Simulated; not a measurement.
CH8SSi3, SMILES `[SiH3]C1([SiH3])[SiH2]S1`, relaxed with RKS PBE-D4/def2-SVP from a rough embedded geometry. The force threshold is 0.03 eV/Å; the program also tests the step.

Charge 0, multiplicity 1.

Start:

```xyz
13

Si    0.636   -0.217   -1.559
C    -0.398    0.077   -0.099
Si    0.381    1.404    0.919
Si   -0.856   -1.397    0.880
S    -2.097    0.040   -0.237
H     0.050   -1.360   -2.444
H     0.743    0.963   -2.437
H     1.949   -0.680   -1.186
H     1.733    0.941    1.394
H    -0.392    1.631    2.214
H     0.506    2.668    0.217
H    -1.239   -1.343    2.269
H    -1.017   -2.726    0.071
```

(1) How much energy does the relaxation release, and in how many steps? (Best estimate.)

(2) Which bonds change most? (Estimate.)

(3) Give the relaxed structure. (Estimate.)

Answers

(1) Computed: 93.55 kJ/mol, in 6 steps.

(2) The calculation gave: C2–S5 from 1.704 to 1.931 Å; Si4–S5 from 2.202 to 2.124 Å; Si1–C2 from 1.813 to 1.889 Å; Si4–H13 from 1.564 to 1.496 Å.

(3) The program gave:
```xyz
13

Si    0.700   -0.326   -1.663
C    -0.204    0.039   -0.044
Si    0.438    1.424    1.069
Si   -1.149   -1.357    0.760
S    -2.108    0.196   -0.327
H     0.069   -1.515   -2.335
H     0.622    0.863   -2.581
H     2.150   -0.625   -1.378
H     1.882    1.166    1.417
H    -0.377    1.473    2.331
H     0.339    2.747    0.361
H    -1.281   -1.368    2.249
H    -1.080   -2.718    0.142
```
